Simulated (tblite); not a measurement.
Species: C₅H₆O₂S₂.
SMILES with atom numbers: `[CH3:1][S:2](=[O:3])(=[O:4])[c:5]1[cH:6][cH:7][cH:8][s:9]1` (hydrogens: H10, H11, H12 on C1; H13 on C6; H14 on C7; H15 on C8)

Computed with GFN2-xTB (tblite), gas phase: Langevin dynamics at 200 K from the optimised GFN2-xTB geometry, time step 0.5 fs, friction 0.01 fs⁻¹, 2000 steps. The instantaneous temperature is 2·E(kin)/(3Nk) with all 3N coordinates.

```json
{"t (fs)": "0", "T (K)": "160", "E(pot) above start (eV)": "0.000", "C1–S2 (Å)": "1.813", "S2=O3 (Å)": "1.435", "S2=O4 (Å)": "1.435", "S2–C5 (Å)": "1.776", "C5–C6 (Å)": "1.360", "C1–H10 (Å)": "1.082", "C1–S2–C5–C6 (°)": "116"}
{"t (fs)": "25", "T (K)": "90", "E(pot) above start (eV)": "0.204", "C1–S2 (Å)": "1.815", "S2=O3 (Å)": "1.428", "S2=O4 (Å)": "1.446", "S2–C5 (Å)": "1.758", "C5–C6 (Å)": "1.369", "C1–H10 (Å)": "1.080", "C1–S2–C5–C6 (°)": "119"}
{"t (fs)": "50", "T (K)": "125", "E(pot) above start (eV)": "0.215", "C1–S2 (Å)": "1.821", "S2=O3 (Å)": "1.432", "S2=O4 (Å)": "1.444", "S2–C5 (Å)": "1.735", "C5–C6 (Å)": "1.362", "C1–H10 (Å)": "1.081", "C1–S2–C5–C6 (°)": "113"}
{"t (fs)": "75", "T (K)": "192", "E(pot) above start (eV)": "0.212", "C1–S2 (Å)": "1.838", "S2=O3 (Å)": "1.436", "S2=O4 (Å)": "1.444", "S2–C5 (Å)": "1.794", "C5–C6 (Å)": "1.343", "C1–H10 (Å)": "1.069", "C1–S2–C5–C6 (°)": "115"}
{"t (fs)": "100", "T (K)": "165", "E(pot) above start (eV)": "0.195", "C1–S2 (Å)": "1.810", "S2=O3 (Å)": "1.439", "S2=O4 (Å)": "1.444", "S2–C5 (Å)": "1.824", "C5–C6 (Å)": "1.343", "C1–H10 (Å)": "1.100", "C1–S2–C5–C6 (°)": "112"}
{"t (fs)": "125", "T (K)": "175", "E(pot) above start (eV)": "0.215", "C1–S2 (Å)": "1.814", "S2=O3 (Å)": "1.438", "S2=O4 (Å)": "1.426", "S2–C5 (Å)": "1.796", "C5–C6 (Å)": "1.347", "C1–H10 (Å)": "1.061", "C1–S2–C5–C6 (°)": "111"}
{"t (fs)": "150", "T (K)": "145", "E(pot) above start (eV)": "0.265", "C1–S2 (Å)": "1.820", "S2=O3 (Å)": "1.445", "S2=O4 (Å)": "1.424", "S2–C5 (Å)": "1.733", "C5–C6 (Å)": "1.354", "C1–H10 (Å)": "1.085", "C1–S2–C5–C6 (°)": "102"}
{"t (fs)": "175", "T (K)": "176", "E(pot) above start (eV)": "0.227", "C1–S2 (Å)": "1.801", "S2=O3 (Å)": "1.429", "S2=O4 (Å)": "1.409", "S2–C5 (Å)": "1.785", "C5–C6 (Å)": "1.371", "C1–H10 (Å)": "1.113", "C1–S2–C5–C6 (°)": "104"}
{"t (fs)": "200", "T (K)": "160", "E(pot) above start (eV)": "0.303", "C1–S2 (Å)": "1.836", "S2=O3 (Å)": "1.448", "S2=O4 (Å)": "1.405", "S2–C5 (Å)": "1.803", "C5–C6 (Å)": "1.352", "C1–H10 (Å)": "1.046", "C1–S2–C5–C6 (°)": "108"}
{"t (fs)": "225", "T (K)": "178", "E(pot) above start (eV)": "0.313", "C1–S2 (Å)": "1.808", "S2=O3 (Å)": "1.449", "S2=O4 (Å)": "1.418", "S2–C5 (Å)": "1.796", "C5–C6 (Å)": "1.378", "C1–H10 (Å)": "1.085", "C1–S2–C5–C6 (°)": "112"}
{"t (fs)": "250", "T (K)": "149", "E(pot) above start (eV)": "0.301", "C1–S2 (Å)": "1.810", "S2=O3 (Å)": "1.451", "S2=O4 (Å)": "1.435", "S2–C5 (Å)": "1.757", "C5–C6 (Å)": "1.387", "C1–H10 (Å)": "1.081", "C1–S2–C5–C6 (°)": "115"}
{"t (fs)": "275", "T (K)": "159", "E(pot) above start (eV)": "0.291", "C1–S2 (Å)": "1.827", "S2=O3 (Å)": "1.449", "S2=O4 (Å)": "1.446", "S2–C5 (Å)": "1.785", "C5–C6 (Å)": "1.393", "C1–H10 (Å)": "1.069", "C1–S2–C5–C6 (°)": "116"}
{"t (fs)": "300", "T (K)": "157", "E(pot) above start (eV)": "0.302", "C1–S2 (Å)": "1.843", "S2=O3 (Å)": "1.422", "S2=O4 (Å)": "1.454", "S2–C5 (Å)": "1.720", "C5–C6 (Å)": "1.383", "C1–H10 (Å)": "1.071", "C1–S2–C5–C6 (°)": "122"}
{"t (fs)": "325", "T (K)": "193", "E(pot) above start (eV)": "0.237", "C1–S2 (Å)": "1.784", "S2=O3 (Å)": "1.425", "S2=O4 (Å)": "1.444", "S2–C5 (Å)": "1.782", "C5–C6 (Å)": "1.384", "C1–H10 (Å)": "1.096", "C1–S2–C5–C6 (°)": "117"}
{"t (fs)": "350", "T (K)": "158", "E(pot) above start (eV)": "0.311", "C1–S2 (Å)": "1.839", "S2=O3 (Å)": "1.430", "S2=O4 (Å)": "1.428", "S2–C5 (Å)": "1.829", "C5–C6 (Å)": "1.358", "C1–H10 (Å)": "1.098", "C1–S2–C5–C6 (°)": "122"}
{"t (fs)": "375", "T (K)": "174", "E(pot) above start (eV)": "0.288", "C1–S2 (Å)": "1.797", "S2=O3 (Å)": "1.432", "S2=O4 (Å)": "1.423", "S2–C5 (Å)": "1.835", "C5–C6 (Å)": "1.346", "C1–H10 (Å)": "1.063", "C1–S2–C5–C6 (°)": "127"}
{"t (fs)": "400", "T (K)": "231", "E(pot) above start (eV)": "0.234", "C1–S2 (Å)": "1.814", "S2=O3 (Å)": "1.441", "S2=O4 (Å)": "1.445", "S2–C5 (Å)": "1.765", "C5–C6 (Å)": "1.356", "C1–H10 (Å)": "1.089", "C1–S2–C5–C6 (°)": "128"}
{"t (fs)": "425", "T (K)": "204", "E(pot) above start (eV)": "0.308", "C1–S2 (Å)": "1.803", "S2=O3 (Å)": "1.460", "S2=O4 (Å)": "1.461", "S2–C5 (Å)": "1.800", "C5–C6 (Å)": "1.356", "C1–H10 (Å)": "1.076", "C1–S2–C5–C6 (°)": "126"}
{"t (fs)": "450", "T (K)": "157", "E(pot) above start (eV)": "0.375", "C1–S2 (Å)": "1.821", "S2=O3 (Å)": "1.459", "S2=O4 (Å)": "1.464", "S2–C5 (Å)": "1.776", "C5–C6 (Å)": "1.348", "C1–H10 (Å)": "1.070", "C1–S2–C5–C6 (°)": "124"}
{"t (fs)": "475", "T (K)": "179", "E(pot) above start (eV)": "0.378", "C1–S2 (Å)": "1.761", "S2=O3 (Å)": "1.418", "S2=O4 (Å)": "1.447", "S2–C5 (Å)": "1.806", "C5–C6 (Å)": "1.324", "C1–H10 (Å)": "1.099", "C1–S2–C5–C6 (°)": "127"}
{"t (fs)": "500", "T (K)": "193", "E(pot) above start (eV)": "0.372", "C1–S2 (Å)": "1.868", "S2=O3 (Å)": "1.399", "S2=O4 (Å)": "1.442", "S2–C5 (Å)": "1.842", "C5–C6 (Å)": "1.322", "C1–H10 (Å)": "1.110", "C1–S2–C5–C6 (°)": "126"}
{"t (fs)": "525", "T (K)": "201", "E(pot) above start (eV)": "0.305", "C1–S2 (Å)": "1.801", "S2=O3 (Å)": "1.405", "S2=O4 (Å)": "1.448", "S2–C5 (Å)": "1.786", "C5–C6 (Å)": "1.353", "C1–H10 (Å)": "1.070", "C1–S2–C5–C6 (°)": "123"}
{"t (fs)": "550", "T (K)": "217", "E(pot) above start (eV)": "0.315", "C1–S2 (Å)": "1.808", "S2=O3 (Å)": "1.424", "S2=O4 (Å)": "1.466", "S2–C5 (Å)": "1.739", "C5–C6 (Å)": "1.371", "C1–H10 (Å)": "1.075", "C1–S2–C5–C6 (°)": "121"}
{"t (fs)": "575", "T (K)": "202", "E(pot) above start (eV)": "0.295", "C1–S2 (Å)": "1.842", "S2=O3 (Å)": "1.446", "S2=O4 (Å)": "1.467", "S2–C5 (Å)": "1.773", "C5–C6 (Å)": "1.387", "C1–H10 (Å)": "1.128", "C1–S2–C5–C6 (°)": "129"}
{"t (fs)": "600", "T (K)": "228", "E(pot) above start (eV)": "0.201", "C1–S2 (Å)": "1.809", "S2=O3 (Å)": "1.444", "S2=O4 (Å)": "1.449", "S2–C5 (Å)": "1.774", "C5–C6 (Å)": "1.393", "C1–H10 (Å)": "1.076", "C1–S2–C5–C6 (°)": "128"}
{"t (fs)": "625", "T (K)": "153", "E(pot) above start (eV)": "0.377", "C1–S2 (Å)": "1.809", "S2=O3 (Å)": "1.447", "S2=O4 (Å)": "1.435", "S2–C5 (Å)": "1.782", "C5–C6 (Å)": "1.372", "C1–H10 (Å)": "1.034", "C1–S2–C5–C6 (°)": "130"}
{"t (fs)": "650", "T (K)": "160", "E(pot) above start (eV)": "0.373", "C1–S2 (Å)": "1.843", "S2=O3 (Å)": "1.423", "S2=O4 (Å)": "1.430", "S2–C5 (Å)": "1.806", "C5–C6 (Å)": "1.393", "C1–H10 (Å)": "1.114", "C1–S2–C5–C6 (°)": "135"}
{"t (fs)": "675", "T (K)": "154", "E(pot) above start (eV)": "0.315", "C1–S2 (Å)": "1.843", "S2=O3 (Å)": "1.425", "S2=O4 (Å)": "1.421", "S2–C5 (Å)": "1.791", "C5–C6 (Å)": "1.374", "C1–H10 (Å)": "1.069", "C1–S2–C5–C6 (°)": "138"}
{"t (fs)": "700", "T (K)": "215", "E(pot) above start (eV)": "0.280", "C1–S2 (Å)": "1.833", "S2=O3 (Å)": "1.426", "S2=O4 (Å)": "1.420", "S2–C5 (Å)": "1.835", "C5–C6 (Å)": "1.375", "C1–H10 (Å)": "1.047", "C1–S2–C5–C6 (°)": "140"}
{"t (fs)": "725", "T (K)": "266", "E(pot) above start (eV)": "0.265", "C1–S2 (Å)": "1.821", "S2=O3 (Å)": "1.433", "S2=O4 (Å)": "1.435", "S2–C5 (Å)": "1.763", "C5–C6 (Å)": "1.362", "C1–H10 (Å)": "1.133", "C1–S2–C5–C6 (°)": "130"}
{"t (fs)": "750", "T (K)": "311", "E(pot) above start (eV)": "0.334", "C1–S2 (Å)": "1.828", "S2=O3 (Å)": "1.454", "S2=O4 (Å)": "1.450", "S2–C5 (Å)": "1.746", "C5–C6 (Å)": "1.337", "C1–H10 (Å)": "1.102", "C1–S2–C5–C6 (°)": "128"}
{"t (fs)": "775", "T (K)": "277", "E(pot) above start (eV)": "0.358", "C1–S2 (Å)": "1.811", "S2=O3 (Å)": "1.444", "S2=O4 (Å)": "1.442", "S2–C5 (Å)": "1.760", "C5–C6 (Å)": "1.317", "C1–H10 (Å)": "1.065", "C1–S2–C5–C6 (°)": "124"}
{"t (fs)": "800", "T (K)": "318", "E(pot) above start (eV)": "0.253", "C1–S2 (Å)": "1.827", "S2=O3 (Å)": "1.453", "S2=O4 (Å)": "1.439", "S2–C5 (Å)": "1.818", "C5–C6 (Å)": "1.341", "C1–H10 (Å)": "1.093", "C1–S2–C5–C6 (°)": "123"}
{"t (fs)": "825", "T (K)": "148", "E(pot) above start (eV)": "0.445", "C1–S2 (Å)": "1.829", "S2=O3 (Å)": "1.451", "S2=O4 (Å)": "1.411", "S2–C5 (Å)": "1.831", "C5–C6 (Å)": "1.371", "C1–H10 (Å)": "1.071", "C1–S2–C5–C6 (°)": "124"}
{"t (fs)": "850", "T (K)": "155", "E(pot) above start (eV)": "0.362", "C1–S2 (Å)": "1.791", "S2=O3 (Å)": "1.450", "S2=O4 (Å)": "1.412", "S2–C5 (Å)": "1.762", "C5–C6 (Å)": "1.386", "C1–H10 (Å)": "1.093", "C1–S2–C5–C6 (°)": "124"}
{"t (fs)": "875", "T (K)": "193", "E(pot) above start (eV)": "0.241", "C1–S2 (Å)": "1.813", "S2=O3 (Å)": "1.453", "S2=O4 (Å)": "1.405", "S2–C5 (Å)": "1.773", "C5–C6 (Å)": "1.389", "C1–H10 (Å)": "1.100", "C1–S2–C5–C6 (°)": "115"}
{"t (fs)": "900", "T (K)": "203", "E(pot) above start (eV)": "0.201", "C1–S2 (Å)": "1.820", "S2=O3 (Å)": "1.463", "S2=O4 (Å)": "1.405", "S2–C5 (Å)": "1.748", "C5–C6 (Å)": "1.378", "C1–H10 (Å)": "1.074", "C1–S2–C5–C6 (°)": "111"}
{"t (fs)": "925", "T (K)": "223", "E(pot) above start (eV)": "0.264", "C1–S2 (Å)": "1.834", "S2=O3 (Å)": "1.488", "S2=O4 (Å)": "1.425", "S2–C5 (Å)": "1.789", "C5–C6 (Å)": "1.360", "C1–H10 (Å)": "1.083", "C1–S2–C5–C6 (°)": "119"}
{"t (fs)": "950", "T (K)": "219", "E(pot) above start (eV)": "0.360", "C1–S2 (Å)": "1.799", "S2=O3 (Å)": "1.506", "S2=O4 (Å)": "1.427", "S2–C5 (Å)": "1.800", "C5–C6 (Å)": "1.362", "C1–H10 (Å)": "1.109", "C1–S2–C5–C6 (°)": "112"}
{"t (fs)": "975", "T (K)": "194", "E(pot) above start (eV)": "0.301", "C1–S2 (Å)": "1.822", "S2=O3 (Å)": "1.475", "S2=O4 (Å)": "1.413", "S2–C5 (Å)": "1.763", "C5–C6 (Å)": "1.346", "C1–H10 (Å)": "1.072", "C1–S2–C5–C6 (°)": "106"}
{"t (fs)": "1000", "T (K)": "218", "E(pot) above start (eV)": "0.308", "C1–S2 (Å)": "1.795", "S2=O3 (Å)": "1.442", "S2=O4 (Å)": "1.397", "S2–C5 (Å)": "1.806", "C5–C6 (Å)": "1.351", "C1–H10 (Å)": "1.058", "C1–S2–C5–C6 (°)": "115"}
```

**Question.** From 500 fs on, how do temperature and potential energy compare with equipartition?

**Answer.** The mean temperature of these 21 frames is 212 K against the target 200 K, and the mean potential energy 0.31 eV against 39 × kT/2 = 0.34 eV for 39 classical harmonic modes. For 15 atoms in a canonical ensemble the temperature itself scatters by T·√(2/(3N)) = 42 K; here its standard deviation is 47 K. The whole run lasts only 10 friction times of 100 fs, so these averages carry a wide statistical error.

**Question.** What are the kinetic and total energies of the listed frame with the highest potential energy?

**Answer.** The one at 825 fs, 0.445 eV above the start. Its kinetic energy is 3NkT/2 = 0.287 eV at 148 K, so the sum is 0.73 eV; over the listed frames the sum runs from 0.31 to 0.94 eV, since the thermostat adds and removes energy.

**Question.** How much do the listed bonds fluctuate from 500 fs on?

**Answer.** 
```csv
bond,at the start (Å),mean (Å),standard deviation (Å)
C1–S2,1.813,1.821,0.019
S2=O3,1.435,1.445,0.024
S2=O4,1.435,1.431,0.019
S2–C5,1.776,1.785,0.029
C5–C6,1.360,1.364,0.022
C1–H10,1.082,1.085,0.025
```

The motion is classical and holds no zero-point motion.

The cost below is that of the whole dynamics run. On one thread, Arm Neoverse V1 (aarch64), no GPU (shared host), this took 15 s and 0.18 GiB of memory at its peak.
